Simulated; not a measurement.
Reaction (substitution at a C–B bond): `CB[SiH2]C` + `[O]=[V]([OH])([OH])[OH]` → `C[O][V](=[O])([OH])[OH]` + `B[SiH2]C`

Computed with an electronic-structure code on PBE0-D4/def2-TZVP structures; ΔE is electronic, products minus reactants. CCSD(T)/CBS is the MP2 limit (def2-TZVPP, def2-QZVPP) plus CCSD(T) − MP2 in def2-TZVPP, frozen cores. For V outer-core shells are correlated without core-valence functions, which leaves a few kJ/mol of doubt a bond. Scalar relativity is left out up to krypton. Each species was taken in one conformer, which may not be the lowest.

`CB[SiH2]C`:

Cartesian coordinates in Å:
```
C -0.103 1.727 0.996
B -0.390 0.232 1.304
Si -0.142 -1.280 -0.010
C 0.514 -0.767 -1.694
H 0.208 2.317 1.861
H 0.552 1.930 0.147
H -1.098 2.122 0.721
H -0.846 -0.043 2.382
H -1.445 -1.994 -0.180
H 0.796 -2.270 0.606
H 1.486 -0.276 -1.598
H 0.637 -1.630 -2.352
H -0.168 -0.067 -2.182
```

`[O]=[V]([OH])([OH])[OH]`:

Z-matrix (Å, degrees):
```
V
O 1 1.764
O 1 1.764 2 109.6
O 1 1.556 2 109.4 3 -119.9
O 1 1.764 2 109.6 3 120.2
H 2 0.961 1 121.3 3 119.9
H 3 0.961 1 121.3 2 -119.9
H 5 0.961 1 121.3 2 119.9
```

`C[O][V](=[O])([OH])[OH]`:

```xyz
11

C    -1.930    0.245   -0.259
O    -0.686   -0.403   -0.286
V     0.929    0.028    0.203
O     0.947    1.519    0.654
O     2.021   -0.230   -1.165
O     1.432   -0.947    1.600
H    -1.825    1.288    0.054
H    -2.594   -0.274    0.438
H    -2.372    0.211   -1.259
H     2.614    0.464   -1.465
H     1.464   -1.903    1.485
```

`B[SiH2]C`:

Cartesian coordinates in Å:
```
B 0.202 1.776 -0.500
Si 0.177 -0.231 -0.606
C -0.315 -1.130 0.965
H -0.125 2.395 0.472
H 0.550 2.410 -1.454
H 1.531 -0.686 -1.046
H -0.767 -0.592 -1.710
H -1.317 -0.833 1.282
H -0.312 -2.212 0.819
H 0.377 -0.896 1.778
```

```csv
species,HF/CBS(def2) energy (Eh)
`CB[SiH2]C`,-394.64445
`[O]=[V]([OH])([OH])[OH]`,-1244.28278
`C[O][V](=[O])([OH])[OH]`,-1283.31721
`B[SiH2]C`,-355.57722
```

(1) Work out ΔE.

Largest T1 diagnostic among the species: 0.032, so the coupled-cluster value is less sure than usual.

## Answers

(1) ΔE = (-1283.31721) + (-355.57722) − (-394.64445) − (-1244.28278) = 0.03280 Eh = +86.1 kJ/mol. CCSD(T)/CBS gives +100.3 kJ/mol.

In def2-TZVPP, CCSD(T) changes the Hartree–Fock value by +10.5 kJ/mol (the triples alone add −0.3 kJ/mol) and MP2 changes it by +11.3 kJ/mol.

Wall times of runs on species here (8 to 13 atoms): PBE0-D4/def2-TZVPP single point (4 runs), 2 to 3.7 s each on 2 to 4 threads, plus one NVIDIA H100 GPU for one of the runs; PBE0-D4/def2-TZVP relaxation (4 runs), 13 to 27 s each on 2 to 4 threads, plus one NVIDIA H100 GPU for one of the runs; CCSD(T)/def2-TZVPP single point (4 runs), 13 s to 3.3 min each on 2 to 4 threads, plus one NVIDIA H100 GPU for one of the runs; CCSD(T)/def2-QZVPP single point, 3.7 min on one NVIDIA H100 GPU, with 3 threads. The processor was Arm Neoverse V2 (where recorded). Some hosts and some GPUs were shared with other jobs. The program was a development build.
